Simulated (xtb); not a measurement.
C₂Cl₂O₂Pt (SMILES [O+]#[C-]->[Pt]([Cl])([Cl])<-[C-]#[O+]), singlet, at a GFN2-xTB geometry (such geometries of metal compounds can be far from the true shape).

Here is a job for xtb. It asks for GBSA solvation in chloroform, but the run reports a solvation energy of exactly zero, so its results may not include the solvent and shouldn't be read as a solvent effect.
```
$ xtb mol.xyz --gfn 0 --gbsa chcl3 --json

# file mol.xyz
7

Pt     0.00000000     0.00000000    -0.00000000
Cl     2.12263974    -0.92553606     0.00158690
Cl    -2.12263974     0.92553606    -0.00158690
O      1.14019065     2.79347552     0.02902722
C      0.72643614     1.74604345     0.01820497
O     -1.14019065    -2.79347552    -0.02902722
C     -0.72643614    -1.74604345    -0.01820497
```

Problem. What total energy does GFN0-xTB with GBSA(chcl3) (xtb) give?

Solution. -23.6742 Eh

Problem. Give the HOMO-LUMO gap at the level GFN0-xTB with GBSA(chcl3).

Solution. 3.23 eV

Problem. What is the computed partial charges in atom order (GFN0-xTB with GBSA(chcl3))?

Solution. Pt1 0.57, Cl2 -0.13, Cl3 -0.13, O4 -0.33, C5 0.17, O6 -0.33, C7 0.17
